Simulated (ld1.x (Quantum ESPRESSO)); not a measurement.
**Building the PAW potential for Pu (Z = 94) (PBE, fully relativistic).**

| Item | Value |
| --- | --- |
| Element | Pu |
| Generator | ld1.x (Quantum ESPRESSO) 7.5 |
| Type | PAW |
| Functional | PBE |
| Relativity | fully relativistic |
| Frozen core | [Xe] 4f14 5d10 |
| Valence charge | 16 |
| Reference configuration | 5f5 6s2 6p6 6d0 7s0 7p0 (charge +3) |
| Partial waves | 6s (bound): rcut 2.15, rcutus 2.90 bohr; 7s (bound, empty): rcut 2.15, rcutus 2.90 bohr; 6p (bound): rcut 2.60, rcutus 2.80 bohr; 7p (bound, empty): rcut 2.60, rcutus 2.80 bohr; 6d (bound, empty): rcut 2.00, rcutus 2.20 bohr; 6d channel at -1.3 Ry: rcut 2.00, rcutus 2.20 bohr; 5f (bound): rcut 1.35, rcutus 1.70 bohr; 5f channel at -1.6 Ry: rcut 1.35, rcutus 1.70 bohr |
| Local potential | all-electron potential smoothed inside 2.35 bohr (lloc = -2) |
| Core correction | a·sin(br)/r model core inside 0.85 bohr |
| Augmentation charge | BG, radius 0.95 bohr |

Open shells are filled in proportion to 2j + 1 (rel_dist='average').

All-electron outer shells of the reference configuration (PBE, scalar-relativistic, ld1.x):

```
shell  level (eV)  outermost node (bohr)  outermost maximum (bohr)
   5p     -250.75                   0.39                      0.67
   5d     -133.55                   0.41                      0.76
   6s      -75.38                   0.75                      1.29
   6p      -47.72                   0.85                      1.54
   5f      -28.34                   0.42                      0.98
   6d      -22.76                   1.02                      2.10
   7s      -22.59                   1.64                      2.95
   7p      -16.31                   2.02                      3.65
```

Results:

```json
{"Configuration tests": "test run stopped at test 1 of 7 (negative rho)"}
```

The ghost test of this file was not conclusive.

Generation and tests took about 3.2 s on one core of a shared server CPU.
